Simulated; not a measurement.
Calculated with an electronic-structure code (gas phase, PBE0-D4/def2-TZVP geometries, no zero-point term in ΔE). CBS: MP2 limit from def2 TZ/QZ plus the TZ coupled-cluster correction, frozen cores. This one scheme is used for every species. One conformer a species, not always the lowest.

Consider the substitution at a C–B bond: `N=CB(F)S` + `BO` → `BOC=N` + `FBS`.

```csv
species,SCS-MP2/def2-QZVPP energy (Eh)
`N=CB(F)S`,-616.85041
`BO`,-101.75932
`BOC=N`,-195.03923
`FBS`,-523.55658
```

Work out ΔE.

ΔE = (-195.03923) + (-523.55658) − (-616.85041) − (-101.75932) = 0.01392 Eh = +36.5 kJ/mol. CCSD(T)/CBS gives +39.3 kJ/mol.

Largest T1 diagnostic among the species: 0.015.

From BLYP to BHLYP (50 % exact exchange), in def2-TZVPP and without D4, ΔE moves by −3.2 kJ/mol. In def2-TZVPP, CCSD(T) changes the Hartree–Fock value by +17.4 kJ/mol (the triples alone add +1.4 kJ/mol) and MP2 changes it by +17.2 kJ/mol. At CCSD(T), def2-SVP lies −3.7 kJ/mol from the extrapolated value and def2-TZVPP −1.2 kJ/mol.

Wall times of runs on species here (5 to 8 atoms): CCSD(T)/def2-SVP single point (4 runs), 0.3 to 3.7 s each; CCSD(T)/def2-QZVPP single point (2 runs), 37 s to 3.1 min each. They ran on 2 threads of Arm Neoverse V1 or Intel Xeon Platinum 8559C (where recorded). Some hosts were shared, and the program was a development build.
